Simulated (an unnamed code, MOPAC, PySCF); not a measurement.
Zn2(HCO2)4, neutral singlet in the gas phase. The multiplicity was assumed; other spin states weren't computed.

Cartesian coordinates (Å):
```xyz
18

Zn     0.0010    -0.0027     1.3415
Zn    -0.0014     0.0019    -1.3415
O      1.9169    -0.0030     0.5362
O      1.9003     0.0016    -1.7111
C      2.4808    -0.0008    -0.5841
H      3.5918    -0.0009    -0.6047
O      0.0039     1.8987     1.7129
O      0.0013     1.9171    -0.5343
C      0.0033     2.4801     0.5863
H      0.0049     3.5911     0.6079
O     -1.9164     0.0007     0.5405
O     -1.9040     0.0053    -1.7069
C     -2.4823     0.0039    -0.5787
H     -3.5934     0.0058    -0.5972
O     -0.0001    -1.9056     1.7051
O     -0.0026    -1.9161    -0.5423
C     -0.0017    -2.4830     0.5765
H     -0.0025    -3.5940     0.5940
```
Charge 0, multiplicity 1.

All levels are single points at this geometry (r2SCAN-D4/def2-SVP); Pople sets use spherical d functions. Orbital energies aren't observables, and empty levels follow the basis.

```
level                                  HOMO (eV)  LUMO (eV)  gap (eV)  dipole (D)  vertical IE, Delta-SCF (eV)
-------------------------------------  ---------  ---------  --------  ----------  ---------------------------
B3LYP-D3(BJ)/def2-TZVP in unnamed          -8.06      -0.63      7.44        0.00                         9.83
PBE-D3(BJ)/def2-TZVP in unnamed            -6.71      -1.48      5.23        0.00                         9.07
PBE0-D3(BJ)/def2-TZVP in unnamed           -8.28      -0.31      7.97        0.00                            –
r2SCAN-D4/def2-TZVP in unnamed             -7.02      -1.22      5.80        0.00                            –
B3LYP/6-31G* (LANL2DZ on Zn) in PySCF      -8.02      -0.41      7.61        0.00                         9.85
PBE/6-31G* (LANL2DZ on Zn) in PySCF        -6.70      -1.13      5.57        0.00                            –
HF/6-31G* (LANL2DZ on Zn) in PySCF        -12.22       2.08     14.30        0.00                        11.42
AM1 in MOPAC                              -11.28      -0.07     11.21        0.00                            –
PM3 in MOPAC                              -10.95      -0.46     10.49        0.00                            –
PM6 in MOPAC                              -11.33      -1.56      9.77        0.00                            –
PM7 in MOPAC                              -10.52      -0.34     10.18        0.00                            –
```

The unnamed code is a program for electronic structure.
